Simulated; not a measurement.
`C[N](C)[Hf]([F])([F])[F]` + NH₃ → `[NH2][Hf]([F])([F])[F]` + `CNC`  (ligand exchange at the Hf–N bond)

Program: an electronic-structure code. Geometries: PBE0-D4/def2-TZVP. ΔE: electronic, gas phase. CCSD(T)/CBS is the MP2 limit (def2-TZVPP, def2-QZVPP) plus CCSD(T) − MP2 in def2-TZVPP, frozen cores. This one scheme is used for every species. DFT in def2-TZVPP. Elements past krypton have def2 core potentials. For Hf outer-core shells are correlated without core-valence functions, which leaves a few kJ/mol of doubt a bond. Each species was taken in one conformer, which may not be the lowest.

`C[N](C)[Hf]([F])([F])[F]`:

Cartesian coordinates in Å:
```
C -1.016 -0.811 -0.824
N -0.045 0.027 -0.157
C 0.182 1.281 -0.839
Hf 0.825 -0.464 1.587
F 2.510 0.436 1.663
F 0.932 -2.371 1.660
F -0.286 0.156 3.020
H -1.152 -1.757 -0.291
H -0.695 -1.055 -1.846
H -1.995 -0.319 -0.888
H 0.548 1.117 -1.862
H -0.739 1.876 -0.905
H 0.932 1.884 -0.317
```

NH₃:

Cartesian coordinates in Å:
```
N 0.122 0.163 0.195
H 0.295 0.504 -0.743
H 0.466 -0.789 0.233
H -0.882 0.122 0.315
```

`[NH2][Hf]([F])([F])[F]`:

Cartesian coordinates in Å:
```
N -0.673 0.094 -1.043
Hf 0.405 -0.050 0.656
F 1.429 1.545 0.873
F -0.824 -0.352 2.080
F 1.645 -1.496 0.509
H -1.655 -0.131 -1.129
H -0.328 0.391 -1.945
```

`CNC`:

Z-matrix (Å, degrees):
```
C
N 1 1.445
H 1 1.094 2 109.4
H 1 1.092 2 110.0 3 117.9
H 1 1.104 2 114.0 3 -120.2
C 2 1.445 1 112.8 3 65.3
H 2 1.011 1 109.8 3 -171.9
H 6 1.104 2 114.0 1 54.9
H 6 1.094 2 109.4 1 -65.3
H 6 1.092 2 110.0 1 176.8
```

```
  level  ΔE (kJ/mol)
BLYP-D4          6.2
 B97M-V          4.7
    PBE          2.2
   PBE0          0.3
```

**Question.** What does CCSD(T)/CBS give? (Best estimate.)

**Answer.** The calculation gave: +7.1 kJ/mol. The listed levels differ from it by -0.9, -2.4, -4.9, -6.8 kJ/mol.

Largest T1 diagnostic among the species: 0.016.

In def2-TZVPP, CCSD(T) changes the Hartree–Fock value by +21.0 kJ/mol (the triples alone add +3.7 kJ/mol) and MP2 changes it by +24.4 kJ/mol. Leaving LDA and LC-ωPBE aside and taking each functional with its dispersion term where it has one, the values, not all of them listed here, spread over 5.5 kJ/mol, from CAM-B3LYP-D4 to PBE-D4. LDA lies +4.2 kJ/mol from PBE without D4.

CCSD(T)/CBS has its own doubt, a few kJ/mol and more with outer-core shells, so smaller differences from it don't rank the levels.

Wall-clock times of runs on species here (4 to 13 atoms): BLYP-D4/def2-TZVPP single point (4 runs), 0.46 to 3.2 s each on 2 to 4 threads, plus one NVIDIA H100 GPU for one of the runs; CAM-B3LYP-D4/def2-TZVPP single point (4 runs), 0.56 to 6.5 s each on 2 to 4 threads, plus one NVIDIA H100 GPU for one of the runs; MP2/def2-QZVPP single point (3 runs), 5.5 to 12 s each on 2 to 4 threads, plus one NVIDIA H100 GPU for one of the runs; PBE0-D4/def2-TZVP vibrational analysis (4 runs), 7.5 s to 3.4 min each on 2 to 4 threads, plus one NVIDIA H100 GPU for one of the runs. They ran on AMD EPYC 7R13 or Arm Neoverse V1 (where recorded). Some hosts and some GPUs were shared, and the program was a development build.
